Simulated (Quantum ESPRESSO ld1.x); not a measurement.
Values are calculated unless marked as measured or tabulated.
Problem. All-electron atom: Md92+ in [He] 2s2 2p5. Level of theory: Dirac Kohn-Sham, relativistic LDA (MacDonald-Vosko exchange, VWN5 correlation), spin-unpolarised, spherical densities, point nucleus; open shells fill j = l - 1/2 first (ld1.x of Quantum ESPRESSO 7.5). Some entries of the table are withheld. Estimate them.

orbital  occ.  eigenvalue (hartree)  <r> (bohr)  <1/r> (bohr^-1)
1s1/2       2                   (1)     0.01182              (2)
2s1/2       2            -1406.6867     0.04799            38.74
2p1/2       2                   (3)         (4)              (5)
2p3/2       3                   (6)         (7)              (8)

Solution. 
(1) 1s1/2 eigenvalue (hartree): -5733.2421
(2) 1s1/2 <1/r> (bohr^-1): 147.3
(3) 2p1/2 eigenvalue (hartree): -1380.2824
(4) 2p1/2 <r> (bohr): 0.03824
(5) 2p1/2 <1/r> (bohr^-1): 38.40
(6) 2p3/2 eigenvalue (hartree): -1148.0152
(7) 2p3/2 <r> (bohr): 0.04923
(8) 2p3/2 <1/r> (bohr^-1): 25.85

The calculation behind this took 0.56 s of wall time on one thread of Intel Xeon at 2.6 GHz. The host was shared with other jobs, which can slow a run.
